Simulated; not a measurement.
Reaction (redistribution): `N#[C][In]([F])[Cl]` + `Cl[SiH2]S[Si](Cl)(Cl)Cl` → `N#[C][In]([Cl])[Cl]` + `F[Si](Cl)(Cl)S[SiH2]Cl`

Gas-phase electronic energies from the program, PBE0-D4/def2-TZVP geometries. CCSD(T)/CBS is the MP2 limit (def2-TZVPP, def2-QZVPP) plus CCSD(T) − MP2 in def2-TZVPP, frozen cores. DFT in def2-TZVPP. Elements past krypton have def2 core potentials. For In outer-core shells are correlated without core-valence functions, which leaves a few kJ/mol of doubt a bond. Each species was taken in one conformer, which may not be the lowest.

`N#[C][In]([F])[Cl]`:

Cartesian coordinates in Å:
```
N 2.432 -0.881 -0.414
C 1.371 -0.468 -0.235
In -0.558 0.242 0.092
F -0.853 2.142 0.018
Cl -2.393 -1.035 0.539
```

`Cl[SiH2]S[Si](Cl)(Cl)Cl`:

```xyz
9

Cl   -0.813   -0.507    2.385
Si    0.290   -1.419    0.927
S    -0.389   -0.938   -1.042
Si   -0.252    1.168   -1.065
Cl   -0.121    1.719   -3.012
Cl   -1.892    2.044   -0.257
Cl    1.381    1.845   -0.061
H     0.095   -2.881    1.012
H     1.701   -1.030    1.114
```

`N#[C][In]([Cl])[Cl]`:

```xyz
5

N     0.752   -2.042    1.500
C     0.422   -1.151    0.848
In   -0.171    0.463   -0.340
Cl   -0.419    0.219   -2.602
Cl   -0.583    2.511    0.593
```

`F[Si](Cl)(Cl)S[SiH2]Cl`:

Cartesian coordinates in Å:
```
F 2.210 0.598 0.335
Si 1.399 -0.738 0.093
Cl 2.693 -2.139 -0.574
Cl 0.635 -1.277 1.889
S -0.070 -0.467 -1.384
Si -1.381 0.855 -0.322
Cl -2.862 -0.171 0.641
H -0.619 1.633 0.676
H -2.005 1.706 -1.354
```

```tsv
level	ΔE (kJ/mol)
ωB97M-V	-108.2
MP2/def2-TZVPP	-109.2
```

Q: What does CCSD(T)/CBS give? (An estimate is asked.)

A: The calculation gave: -108.2 kJ/mol. The listed levels differ from it by 0.0, -1.0 kJ/mol.

Largest T1 diagnostic among the species: 0.016.

From PBE to PBE0 (25 % exact exchange), in def2-TZVPP and without D4, ΔE moves by −9.3 kJ/mol. In def2-TZVPP, CCSD(T) changes the Hartree–Fock value by +20.8 kJ/mol (the triples alone add +4.2 kJ/mol) and MP2 changes it by +25.1 kJ/mol.

CCSD(T)/CBS has its own doubt, a few kJ/mol and more with outer-core shells, so smaller differences from it don't rank the levels.

Wall-clock times of runs on species here (5 to 9 atoms): PBE0-D4/def2-TZVPP single point (4 runs), 2.4 to 9 s each on 2 threads, plus one NVIDIA H100 GPU for 2 of the runs; wB97M-V/def2-TZVPP single point (4 runs), 6.5 to 20 s each on 2 threads, plus one NVIDIA H100 GPU for 2 of the runs; PBE0-D4/def2-TZVP relaxation (4 runs), 25 to 56 s each on 2 threads, plus one NVIDIA H100 GPU for 2 of the runs; PBE0-D4/def2-TZVP vibrational analysis (2 runs), 2.3 to 3.9 min each on 2 threads. The processor was AMD EPYC 7R13 (where recorded). Some hosts and some GPUs were shared, so the times are rough. The program was a development build.
